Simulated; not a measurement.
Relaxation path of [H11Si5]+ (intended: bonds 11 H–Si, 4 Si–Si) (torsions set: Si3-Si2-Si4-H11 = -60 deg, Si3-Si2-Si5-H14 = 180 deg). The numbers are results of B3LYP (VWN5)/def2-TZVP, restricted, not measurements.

```xyz
16

Si    -1.1252    -0.0222     2.0120
Si     0.0297    -0.0175    -0.0174
Si    -0.0335     2.2884    -0.6965
Si    -1.2333    -1.4287    -1.5069
Si     2.2238    -0.8429     0.5249
H     -0.8050     0.6543     3.2787
H     -2.3765    -0.6859     2.4062
H      0.6087     3.1272     0.3106
H      0.6551     2.3942    -1.9780
H     -1.4385     2.6711    -0.8296
H     -2.6148    -0.9610    -1.4915
H     -0.6781    -1.3528    -2.8543
H     -1.1590    -2.8053    -1.0224
H      2.1217    -2.2478     0.9192
H      3.0528    -0.7246    -0.6702
H      2.7717    -0.0462     1.6155
```
Charge +1, spin multiplicity 1.

Energy above the end point at the optimiser's evaluations (trial steps that it rejected included):

```
evaluation | kcal/mol
        1 | ############################## 16.25
        4 | ####################### 12.54
        7 | ###################### 12.03
       10 | ##################### 11.38
       13 | #################### 10.61
       16 | ################### 10.04
       20 | ############# 6.79
       23 | ## 0.91
       26 |  0.18
       29 |  0.03
       32 |  0.00
       35 |  0.00
```

Distances along the way (Å):

```json
[
 {"evaluation": "1", "Si2–Si3": "2.40", "Si1–Si3": "3.72", "Si2–H9": "3.17"},
 {"evaluation": "7", "Si2–Si3": "2.43", "Si1–Si3": "3.48", "Si2–H9": "3.08"},
 {"evaluation": "14", "Si2–Si3": "2.58", "Si1–Si3": "2.84", "Si2–H9": "2.94"},
 {"evaluation": "21", "Si2–Si3": "2.84", "Si1–Si3": "2.35", "Si2–H9": "1.98"},
 {"evaluation": "28", "Si2–Si3": "2.72", "Si1–Si3": "2.32", "Si2–H9": "1.69"},
 {"evaluation": "35", "Si2–Si3": "2.72", "Si1–Si3": "2.32", "Si2–H9": "1.69"}
]
```

Outcome: it rearranges (lost Si2–Si3; formed Si1–Si3, Si2–H9); minimum (Cs).
